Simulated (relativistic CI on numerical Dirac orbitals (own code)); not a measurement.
Calculated at this level of theory: Dirac-Coulomb-Breit CI, orbitals from a KLI potential per configuration, QED by a radiative potential, unscaled Slater integrals (own radial code, finite nucleus).

Configuration list (outside the closed core 1s2): 2s2.2p4, 2s.2p5, 2p6, 2s2.2p3.3s, 2p5.3s, 2s2.2p3.3p, 2p5.3p, 2s2.2p3.3d, 2p5.3d, 2s.2p4.3s, 2s.2p4.3p, 2s.2p4.3d, 2s2.2p3.4s, 2s2.2p3.4p, 2s2.2p3.4d, 2s2.2p3.4f, 2s2.2p2.3s2, 2s2.2p2.3s.3p, 2s2.2p3.5s, 2s2.2p2.3s.3d, 2s2.2p3.5p, 2s2.2p2.3p2, 2s.2p4.4s, 2s2.2p3.5d, 2s2.2p3.5f, 2s2.2p3.5g, 2s.2p4.4p, 2s2.2p2.3p.3d, 2s.2p4.4d, 2s.2p4.4f, 2s.2p3.3s2, 2s2.2p2.3d2, 2s.2p3.3s.3p, 2s.2p3.3s.3d, 2s.2p3.3p2, 2s.2p3.3p.3d. Levels of other configurations are missing.

At this charge energies of transitions that change n are usually good to better than 1 %, and those within a shell (Δn = 0) to a few per cent.

Outline of the computed level scheme of Rn LXXIX. Lowest level of each configuration: 2s2.2p4 3P_2 at 0.0 eV; 2s.2p5 3P°_2 at 3363.0 eV; 2p6 1S_0 at 6877.9 eV; 2s2.2p3.3s 3P°_2 at 11669.2 eV; 2s2.2p3.3p 3P_1 at 11826.2 eV; 2s2.2p3.3d 3D°_2 at 12787.3 eV; 2s.2p4.3s 5P_3 at 14944.8 eV; 2s.2p4.3p 3D°_3 at 15110.9 eV.

Some strong electric-dipole decays among the lowest 45 levels: 2s2.2p3.3d 3D°_3 → 2s2.2p4 3P_2 (4.4e+15 s⁻¹); 2s2.2p3.3d 3D°_1 → 2s2.2p4 1S_0 (2.7e+15 s⁻¹); 2s2.2p3.3d 3D°_2 → 2s2.2p4 3P_2 (1.9e+15 s⁻¹); 2s.2p4.3p 3D°_3 → 2s2.2p4 3P_2 (9.8e+14 s⁻¹); 2s2.2p3.3d 3D°_1 → 2s2.2p4 3P_2 (5.0e+14 s⁻¹); 2s.2p4.3s 3P_2 → 2s.2p5 3P°_2 (4.5e+14 s⁻¹); 2s2.2p3.3s 1D°_2 → 2s2.2p4 1D_2 (4.5e+14 s⁻¹); 2s2.2p3.3s 3S°_1 → 2s2.2p4 3P_1 (4.3e+14 s⁻¹).

LS names give the leading component of a level, which can be under half, so a name can repeat, a term be missing and a line seem to break the LS rules.

The run behind this needed 3.8 s of wall time on one thread (processor not recorded).
